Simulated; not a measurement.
## Worked example: BH2(NH2) + C2H10OSi2 → BH2(OH) + C2H11NSi2

Species: BH2(NH2), singlet; C2H10OSi2 `CC[SiH](O)[SiH3]`, singlet; BH2(OH), singlet; C2H11NSi2 `CC[SiH](N)[SiH3]`, singlet. The partners trade NH2 for OH: B–NH2 and Si–OH bonds give way to B–OH and Si–NH2.

Shapes, held fixed at every level: PBE0-D4/def2-TZVP. Flexible molecules stand in one conformer, not always the lowest. Programs: an electronic-structure code. Electronic energies: no zero-point or thermal term.

At CCSD(T)/CBS estimate; 1 Eh = 2625.50 kJ/mol:

| species | energy (Eh) |
| --- | --- |
| BH2(NH2) | -81.934993 |
| C2H10OSi2 | -735.503899 |
| BH2(OH) | -101.804136 |
| C2H11NSi2 | -715.617843 |

Task: Work out ΔE of the reaction at this level.

Result: 
1. Products less reactants: (-101.804136) + (-715.617843) − [(-81.934993) + (-735.503899)] = 0.016913 Eh = +44.4 kJ/mol.

Other levels give +44.0 (MP2/def2-TZVPP) to +47.2 kJ/mol (B2PLYP/def2-TZVPP). No measured value is set beside it here. The CBS estimate extrapolates MP2 from def2-TZVPP and def2-QZVPP and adds CCSD(T) − MP2 in the triple-zeta set, cores frozen.

Run times: 23 of the runs behind this (inputs of 5 to 16 atoms) needed 0.65 to 86 s of wall time each (median 7 s), on 2 threads of AMD EPYC 7R13 (where recorded), plus one NVIDIA H100 GPU for 11 of the runs. Some hosts and some GPUs were shared with other jobs. The program was a development build.
